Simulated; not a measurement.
The californium ion Cf3+, configuration [Rn] 5f9. Calculated with a radial shooting solver on a logarithmic mesh with Libxc functionals: Dirac Kohn-Sham, LDA (Slater exchange, Perdew-Wang correlation), spin-unpolarised, spherical densities, point nucleus; open shells fill j = l - 1/2 first.

X-ray form factor f0, the Fourier transform of the density (f0(0) = 95):

| sin(theta)/lambda (1/angstrom) | f0 (electrons) |
|---|---|
| 0.05 | 94.107 |
| 0.1 | 91.582 |
| 0.15 | 87.829 |
| 0.2 | 83.360 |
| 0.25 | 78.647 |
| 0.3 | 74.038 |
| 0.4 | 65.804 |
| 0.5 | 59.068 |
| 0.6 | 53.534 |
| 0.8 | 44.872 |
| 1 | 38.358 |
| 1.25 | 32.100 |
| 1.5 | 27.081 |
| 2 | 19.685 |

The calculation behind this needed 0.2 s on one thread of Arm Neoverse V2. The host was shared with other jobs.
